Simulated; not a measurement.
Consider the cleavage of the Ge–Si bond: `[CH3][GeH]([F])[SiH2]F` + NH₃ → `[CH3][GeH]([NH2])[F]` + `F[SiH3]`.

Calculated with an electronic-structure code (gas phase, PBE0-D4/def2-TZVP geometries, no zero-point term in ΔE). CBS: MP2 limit from def2 TZ/QZ plus the TZ coupled-cluster correction, frozen cores. This one scheme is used for every species. DFT in def2-TZVPP. For Ge outer-core shells are correlated without core-valence functions, which leaves a few kJ/mol of doubt a bond. Scalar relativity is left out up to krypton. Each species was taken in one conformer, which may not be the lowest.

| species | PBE0-D4 energy (Eh) |
| --- | --- |
| `[CH3][GeH]([F])[SiH2]F` | -2607.49993 |
| NH₃ | -56.51608 |
| `[CH3][GeH]([NH2])[F]` | -2273.00086 |
| `F[SiH3]` | -391.02021 |

(1) Work out ΔE.

Largest T1 diagnostic among the species: 0.012.

Results:

(1) ΔE = (-2273.00086) + (-391.02021) − (-2607.49993) − (-56.51608) = -0.00506 Eh = -13.3 kJ/mol. CCSD(T)/CBS gives -25.9 kJ/mol.

In def2-TZVPP, CCSD(T) changes the Hartree–Fock value by +11.9 kJ/mol (the triples alone add +1.1 kJ/mol) and MP2 changes it by +6.2 kJ/mol. From PBE to PBE0 (25 % exact exchange), in def2-TZVPP and without D4, ΔE moves by −6.1 kJ/mol.

Wall-clock times of runs on species here: PBE0-D4/def2-TZVP relaxation (4 runs), 2.4 to 37 s each. They ran on 2 to 4 threads of AMD EPYC 7R13 or Arm Neoverse V1 (where recorded), plus one NVIDIA H100 GPU for one of the runs. Some shared hosts and GPUs; development build.
